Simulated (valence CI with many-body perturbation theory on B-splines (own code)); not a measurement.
Hs LXXVI: calculated level list

Calculated by relativistic CI+MBPT: five valence electrons over a frozen Dirac-Fock core [Ar] 3d10, radial functions for each j: 9 s, 9 p, 8 d, 6 f, 3 g, 1 h, with the one-electron correlation potential Σ1, the two-electron term Σ2, the three-electron term Σ3, Breit, model QED; selected CI, second order for the rest, scaled by the run's own slope (own B-spline code, finite nucleus).

No measured spectrum was set against this ion. As an estimate, large intervals hold to a few tenths of a per cent, small ones and those within an open d or f shell to about a per cent. Among the levels kept, up to 710 cm⁻¹ of a level comes from second order outside the variational space, and about a tenth of that is noise between levels of different J, which matters for small intervals.

Levels 1 to 33 of 33, with energies above the lowest level, (4s^2 4p1/2^2 4p3/2) J=3/2. "Leading %" is the weight of the configuration and term that name the level; weights of strongly mixed levels are sums over their largest components and can fall short, so below about 35 % the name and the second component can differ from the true leading terms, or belong to a minority configuration. In the jj column 3d3/2^4 stands for four electrons in 3d with j = 3/2. Lifetimes count E1, E2, E3, M1 and M2 decay at the calculated energies, and are blank where another channel may lead or the interval is too uncertain; long ones can be off by a factor of two.

```csv
No.,Configuration,Term,J,E (eV),Leading %,Leading jj,Second component,Lifetime
1,4s2.4p3,2P°,3/2,0.0,49,4s^2 4p1/2^2 4p3/2 (100 %),28 % 4s2.4p3 2D°,
2,4s2.4p2.4d,2D,3/2,282.6,43,4s^2 4p1/2^2 4d3/2 (100 %),32 % 4s2.4p2.4d 4F,14.1 ps
3,4s2.4p2.4d,2D,5/2,437.9,36,4s^2 4p1/2^2 4d5/2 (100 %),18 % 4s2.4p2.4d 4D,579 fs
4,4s2.4p2.4f,2F°,5/2,739.3,38,4s^2 4p1/2^2 4f5/2 (95 %),28 % 4s2.4p2.4f 4G°,782 fs
5,4s2.4p3,4S°,3/2,754.1,55,4s^2 4p1/2 4p3/2^2 (100 %),44 % 4s2.4p3 2D°,262 ps
6,4s2.4p3,2D°,5/2,763.7,95,4s^2 4p1/2 4p3/2^2 (95 %),,10.2 ps
7,4s2.4p3,2P°,1/2,774.5,100,4s^2 4p1/2 4p3/2^2 (100 %),,389 ps
8,4s2.4p2.4f,2F°,7/2,789.9,38,4s^2 4p1/2^2 4f7/2 (100 %),17 % 4s2.4p2.4f 4F°,1.52 ps
9,4s.4p4,4P,5/2,955.5,66,4s 4p1/2^2 4p3/2^2 (97 %),31 % 4s.4p4 2D,280 fs
10,4s.4p4,2S,1/2,981.6,62,4s 4p1/2^2 4p3/2^2 (94 %),23 % 4s.4p4 4P,112 fs
11,4s.4p4,2P,3/2,983.2,47,4s 4p1/2^2 4p3/2^2 (89 %),31 % 4s.4p4 2D,61.0 fs
12,4s2.4p2.4d,4F,5/2,1034.3,46,4s^2 4p1/2 4p3/2 4d3/2 (99 %),44 % 4s2.4p2.4d 2F,18.7 ps
13,4s2.4p2.4d,4F,3/2,1036.1,40,4s^2 4p1/2 4p3/2 4d3/2 (98 %),26 % 4s2.4p2.4d 4D,632 fs
14,4s2.4p2.4d,4D,1/2,1036.2,80,4s^2 4p1/2 4p3/2 4d3/2 (99 %),13 % 4s2.4p2.4d 2P,19.3 ps
15,4s2.4p2.4d,2G,7/2,1043.6,57,4s^2 4p1/2 4p3/2 4d3/2 (99 %),25 % 4s2.4p2.4d 2F,67.4 ps
16,4s2.4p2.4d,2D,5/2,1069.3,38,4s^2 4p1/2 4p3/2 4d3/2 (98 %),24 % 4s2.4p2.4d 2F,32.3 fs
17,4s2.4p2.4d,2D,3/2,1073.7,36,4s^2 4p1/2 4p3/2 4d3/2 (91 %),26 % 4s2.4p2.4d 2P,21.6 fs
18,4s2.4p2.4d,2P,1/2,1074.8,39,4s^2 4p1/2 4p3/2 4d3/2 (95 %),32 % 4s2.4p2.4d 4P,27.7 fs
19,4s2.4p2.4d,4D,7/2,1176.1,49,4s^2 4p1/2 4p3/2 4d5/2 (100 %),36 % 4s2.4p2.4d 4F,167 ps
20,4s2.4p2.4d,2G,9/2,1186.0,65,4s^2 4p1/2 4p3/2 4d5/2 (100 %),34 % 4s2.4p2.4d 4F,1.04 ns
21,4s2.4p2.4d,2P,3/2,1188.5,48,4s^2 4p1/2 4p3/2 4d5/2 (99 %),23 % 4s2.4p2.4d 4P,770 fs
22,4s2.4p2.4d,2F,5/2,1191.8,39,4s^2 4p1/2 4p3/2 4d5/2 (99 %),26 % 4s2.4p2.4d 2D,812 fs
23,4s2.4p2.4d,4P,5/2,1206.7,42,4s^2 4p1/2 4p3/2 4d5/2 (98 %),37 % 4s2.4p2.4d 2D,272 fs
24,4s2.4p2.4d,2F,7/2,1210.1,68,4s^2 4p1/2 4p3/2 4d5/2 (99 %),17 % 4s2.4p2.4d 4F,326 fs
25,4s2.4p2.4d,2D,3/2,1214.5,60,4s^2 4p1/2 4p3/2 4d5/2 (99 %),23 % 4s2.4p2.4d 2P,484 fs
26,4s2.4p2.4d,2P,1/2,1216.4,55,4s^2 4p1/2 4p3/2 4d5/2 (99 %),38 % 4s2.4p2.4d 2S,400 fs
27,4s.4p3.4d,4D°,5/2,1234.8,29,4s 4p1/2^2 4p3/2 4d3/2 (98 %),16 % 4s.4p3.4d 6D°,4.79 ps
28,4s.4p3.4d,4D°,3/2,1235.6,29,4s 4p1/2^2 4p3/2 4d3/2 (98 %),19 % 4s.4p3.4d 6D°,1.25 ps
29,4s.4p3.4d,4P°,1/2,1236.4,48,4s 4p1/2^2 4p3/2 4d3/2 (99 %),24 % 4s.4p3.4d 6D°,6.84 ps
30,4s.4p3.4d,2F°,7/2,1244.3,26,4s 4p1/2^2 4p3/2 4d3/2 (98 %),22 % 4s.4p3.4d 4F°,4.83 ps
31,4s.4p3.4d,2D°,3/2,1259.9,34,4s 4p1/2^2 4p3/2 4d3/2 (93 %),14 % 4s.4p3.4d 4D°,111 fs
32,4s.4p3.4d,2F°,5/2,1267.2,36,4s 4p1/2^2 4p3/2 4d3/2 (96 %),20 % 4s.4p3.4d 4G°,55.9 fs
33,4s.4p3.4d,4D°,1/2,1268.7,44,4s 4p1/2^2 4p3/2 4d3/2 (95 %),30 % 4s.4p3.4d 2P°,68.5 fs
```

The ionisation energy to 4s2.4p2 3P_0 of the next ion comes out as 5977.5 eV (NIST: 5980 ± 100 eV (theoretical)). All 33 levels together are meant to be complete up to 1310.3 eV.

The calculation behind this took 54 s (wall time) on one thread of Arm Neoverse V2. The host was shared, so the time is rough.
